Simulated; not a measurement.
# Molecular dynamics of C2H8ClNSi2

Input:

```yaml
crystal:
  periodic: [false, false, false]
  atoms:
    - { symbol: Cl, position_ang: [-0.590567, 3.170485, -0.267326] }
    - { symbol: Si, position_ang: [-0.685984, 1.233629, 0.651531] }
    - { symbol: C, position_ang: [-1.199416, -0.044898, -0.655013] }
    - { symbol: C, position_ang: [-0.185261, -1.250495, -0.646285] }
    - { symbol: Si, position_ang: [1.464764, -0.686109, 0.099956] }
    - { symbol: "N", position_ang: [0.856693, 0.623448, 1.098848] }
    - { symbol: H, position_ang: [-1.584333, 1.452732, 1.784674] }
    - { symbol: H, position_ang: [-1.183634, 0.44463, -1.647054] }
    - { symbol: H, position_ang: [-2.233134, -0.40248, -0.493566] }
    - { symbol: H, position_ang: [-0.069691, -1.656402, -1.667914] }
    - { symbol: H, position_ang: [-0.599302, -2.066474, -0.024764] }
    - { symbol: H, position_ang: [2.420449, -0.250503, -0.919775] }
    - { symbol: H, position_ang: [2.117803, -1.703236, 0.91939] }
    - { symbol: H, position_ang: [1.458514, 1.106473, 1.796299] }
basis:
  gaussian: { orbitals: STO-3G }
hamiltonian:
  xc: pbe
md:
  timestep: 0.25
  n_steps: 300
  ensemble: nvt_nose_hoover
  temperature: 700.0
  initial_velocities: maxwell_boltzmann
  seed: 519981
  nose_hoover: { tau: 300.0, chain_length: 3 }
scf:
  lower_state_search: "off"
```

Run as:

```bash
$ dft run input.yaml --threads 1 --pin off --max-ram 2048MiB --backend cpu --events-out ev --progress --plain --runs-dir out
```

It starts from a relaxed structure.

Output, in part (step lines, the closing report, with atoms numbered from 0):

```
md step     0: t =     0.00 fs  T =   700.0 K  F+E_penalty+E_count = -31592.39109311 eV  E_kin = 1.085784 eV  conserved = -31591.30530912 eV  (14 SCF iters)
md step     1: t =     0.25 fs  T =   694.7 K  F+E_penalty+E_count = -31592.38283818 eV  E_kin = 1.077559 eV  conserved = -31591.30527924 eV  (19 SCF iters)
md step     2: t =     0.50 fs  T =   679.3 K  F+E_penalty+E_count = -31592.35888239 eV  E_kin = 1.053723 eV  conserved = -31591.30515972 eV  (19 SCF iters)
md step     3: t =     0.75 fs  T =   655.1 K  F+E_penalty+E_count = -31592.32117086 eV  E_kin = 1.016210 eV  conserved = -31591.30496104 eV  (19 SCF iters)
md step     4: t =     1.00 fs  T =   624.2 K  F+E_penalty+E_count = -31592.27289301 eV  E_kin = 0.968192 eV  conserved = -31591.30470150 eV  (19 SCF iters)
md step     5: t =     1.25 fs  T =   589.1 K  F+E_penalty+E_count = -31592.21818074 eV  E_kin = 0.913772 eV  conserved = -31591.30440960 eV  (12 SCF iters)
md step     6: t =     1.50 fs  T =   552.9 K  F+E_penalty+E_count = -31592.16166784 eV  E_kin = 0.857550 eV  conserved = -31591.30411858 eV  (12 SCF iters)
md step     7: t =     1.75 fs  T =   518.4 K  F+E_penalty+E_count = -31592.10796215 eV  E_kin = 0.804100 eV  conserved = -31591.30386407 eV  (12 SCF iters)
[... lines left out ...]
md step   297: t =    74.25 fs  T =   358.7 K  F+E_penalty+E_count = -31591.84456097 eV  E_kin = 0.556454 eV  conserved = -31591.30442170 eV  (12 SCF iters)
md step   298: t =    74.50 fs  T =   347.9 K  F+E_penalty+E_count = -31591.82752252 eV  E_kin = 0.539611 eV  conserved = -31591.30433458 eV  (12 SCF iters)
md step   299: t =    74.75 fs  T =   336.2 K  F+E_penalty+E_count = -31591.80914723 eV  E_kin = 0.521446 eV  conserved = -31591.30422990 eV  (12 SCF iters)
md step   300: t =    75.00 fs  T =   324.6 K  F+E_penalty+E_count = -31591.79103848 eV  E_kin = 0.503550 eV  conserved = -31591.30411964 eV  (12 SCF iters)
Total energy: -31591.79106581 eV, -1160.9769079835 hartree
Atom 0 at    -0.554126     3.178785    -0.287723 Å, force     0.000358     0.096865    -0.374288 eV/Å
Atom 1 at    -0.727584     1.268870     0.633974 Å, force     1.701254    -1.808806    -0.598509 eV/Å
Atom 2 at    -1.285885    -0.256331    -0.367312 Å, force     0.178032    -0.316371    -0.340629 eV/Å
Atom 3 at    -0.070408    -1.094025    -0.947020 Å, force     0.839293     3.141321    -0.018035 eV/Å
Atom 4 at     1.435785    -0.729046     0.185751 Å, force    -0.488740    -1.902388    -0.168996 eV/Å
Atom 5 at     0.904174     0.668749     1.026667 Å, force    -0.970013     3.197662     1.810652 eV/Å
Atom 6 at    -1.753914     1.563964     1.572721 Å, force    -0.327529     0.164514     1.179609 eV/Å
Atom 7 at    -1.942491     0.062759    -1.161912 Å, force    -0.415506     0.477247    -1.250607 eV/Å
Atom 8 at    -1.964538    -0.938869     0.172952 Å, force     0.301801     0.095572     0.868895 eV/Å
Atom 9 at     0.265351    -0.592116    -1.901131 Å, force    -0.649228    -0.622438     0.312681 eV/Å
Atom 10 at    -0.374864    -2.102885    -1.169235 Å, force     0.042029    -1.129962    -0.002455 eV/Å
Atom 11 at     2.638421    -0.605416    -0.604545 Å, force     0.399838     0.281847    -0.142793 eV/Å
Atom 12 at     1.643488    -1.820125     1.125406 Å, force     0.213833    -0.150038     0.151960 eV/Å
Atom 13 at     1.502125     1.305387     1.687406 Å, force    -0.825421    -1.525024    -1.427486 eV/Å
Dipole moment:     0.099989    -0.507322     0.263628 e Å
```

The steps, from the saved trajectory:

| time (fs) | T (K) | potential energy less start (eV) | conserved less start (meV/atom) |
| --- | --- | --- | --- |
| 0.0 | 700 | 0.000 | 0.00 |
| 2.5 | 448 | 0.393 | 0.12 |
| 5.0 | 412 | 0.448 | 0.04 |
| 7.5 | 204 | 0.772 | 0.13 |
| 10.0 | 355 | 0.536 | 0.04 |
| 12.5 | 335 | 0.569 | 0.11 |
| 15.0 | 475 | 0.350 | 0.03 |
| 17.5 | 347 | 0.550 | 0.10 |
| 20.0 | 427 | 0.425 | 0.04 |
| 22.5 | 320 | 0.593 | 0.11 |
| 25.0 | 404 | 0.462 | 0.06 |
| 27.5 | 337 | 0.567 | 0.09 |
| 30.0 | 366 | 0.521 | 0.05 |
| 32.5 | 289 | 0.641 | 0.09 |
| 35.0 | 344 | 0.556 | 0.06 |
| 37.5 | 309 | 0.612 | 0.10 |
| 40.0 | 466 | 0.368 | 0.04 |
| 42.5 | 361 | 0.533 | 0.10 |
| 45.0 | 362 | 0.531 | 0.05 |
| 47.5 | 250 | 0.705 | 0.11 |
| 50.0 | 411 | 0.456 | 0.04 |
| 52.5 | 375 | 0.514 | 0.10 |
| 55.0 | 382 | 0.503 | 0.05 |
| 57.5 | 225 | 0.747 | 0.11 |
| 60.0 | 353 | 0.549 | 0.04 |
| 62.5 | 357 | 0.544 | 0.10 |
| 65.0 | 468 | 0.373 | 0.06 |
| 67.5 | 403 | 0.475 | 0.09 |
| 70.0 | 399 | 0.482 | 0.07 |
| 72.5 | 375 | 0.521 | 0.07 |
| 75.0 | 325 | 0.600 | 0.08 |

All steps were run. The conserved energy stayed within 0.13 meV per atom of its start (net change 0.085 meV per atom), so the integration is sound. The mean temperature of the second half is 47 % below the set value. A run of 0.075 ps of so small a system gives no equilibrium averages. Limits of this set-up: minimal basis.

The same pairs are bonded in the first frame and the last. Pairs count as bonded within 1.25 times the sum of covalent radii (0.12 Å more for H–H).

Last frame:

```xyz
14
Properties=species:S:1:pos:R:3
Cl -0.554 3.179 -0.288
Si -0.728 1.269 0.634
C -1.286 -0.256 -0.367
C -0.070 -1.094 -0.947
Si 1.436 -0.729 0.186
N 0.904 0.669 1.027
H -1.754 1.564 1.573
H -1.942 0.063 -1.162
H -1.964 -0.939 0.173
H 0.265 -0.592 -1.901
H -0.375 -2.103 -1.169
H 2.638 -0.605 -0.605
H 1.643 -1.820 1.125
H 1.502 1.305 1.687
```

The run took 11 min on 1 thread of Arm Neoverse V2, on a shared host, peak memory 0.089 GiB.
